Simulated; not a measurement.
Q: Valence configurations of neutral mendelevium (all share [Rn]). Calculated with a radial shooting solver on a logarithmic mesh with Libxc functionals: Dirac Kohn-Sham, PBE, spin-unpolarised, spherical densities, finite nucleus; open shells fill j = l - 1/2 first; Fermi nuclear charge, rms radius 5.89 fm (estimated from 0.836 A^(1/3) + 0.57 fm). Order these by energy: 5f12.5 7s2 7p0.5; 5f12.5 6d0.5 7s2; 5f13 6d0.5 7s1.5; 5f13 6d2; 5f13 7s2; 5f13 7p2; 5f13 7s1 7p1; 5f12 7s2 7p1; 5f12.5 6d1 7s1 7p0.5.

A: From the lowest, in eV above it: 5f13 7s2 0.000; 5f13 6d0.5 7s1.5 1.727; 5f12.5 7s2 7p0.5 2.190; 5f12.5 6d0.5 7s2 2.259; 5f13 7s1 7p1 2.897; 5f12.5 6d1 7s1 7p0.5 5.415; 5f12 7s2 7p1 5.820; 5f13 7p2 5.960; 5f13 6d2 6.907. NIST lists [Rn] 5f13 7s2 as the ground configuration; this level of theory agrees among the configurations tried. The energies are those of spherical spin-averaged densities, not of single terms. No valid solution was reached for [Rn] 5f14 7s1.

Cost: 10 timed runs behind this (1 unconverged or failed) lasted 0.16 to 1.9 s of wall time each (median 0.18 s), on one thread (processor not recorded).
